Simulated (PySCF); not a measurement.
**Levels of At⁵⁴⁺ from EOM-EA-GCCSD**

Reference: closed-shell At⁵⁵⁺, [Ar] 3d10 4s2; one electron is added. Calculated with PySCF 2.14, two-component X2C-1e with screened spin-orbit coupling, an uncontracted even-tempered set (18 s from 3.8 bohr⁻², ratio 2.6; 15 p from 5 bohr⁻², ratio 2.6; 10 d from 5 bohr⁻², ratio 2.6; 6 f from 5.1 bohr⁻², ratio 2.8); frozen [Ar]; the 90 highest virtual spinors dropped; of the others 68 kept and the rest restored at second order. No Breit or QED terms. Binding energies in eV.

```json
{"level": "4p1/2", "Koopmans": "3388.5"}
{"level": "4p3/2", "Koopmans": "3181.0"}
```

(1) How does correlation move these levels?

For comparison, the ionisation energy of At⁵⁴⁺ is 3388 ± 5 eV (theoretical estimate listed by NIST; NIST Atomic Spectra Database, ionization energies).

Answers

(1) 4p1/2: second order 3390.1, EOM-CCSD 3389.8; 4p3/2: second order 3183.0, EOM-CCSD 3183.0.

Timing: the PySCF run behind this took 12 s on one thread of Arm Neoverse V2. The host was shared, so the time is rough. Work shared with other runs, such as the integrals, isn't counted.
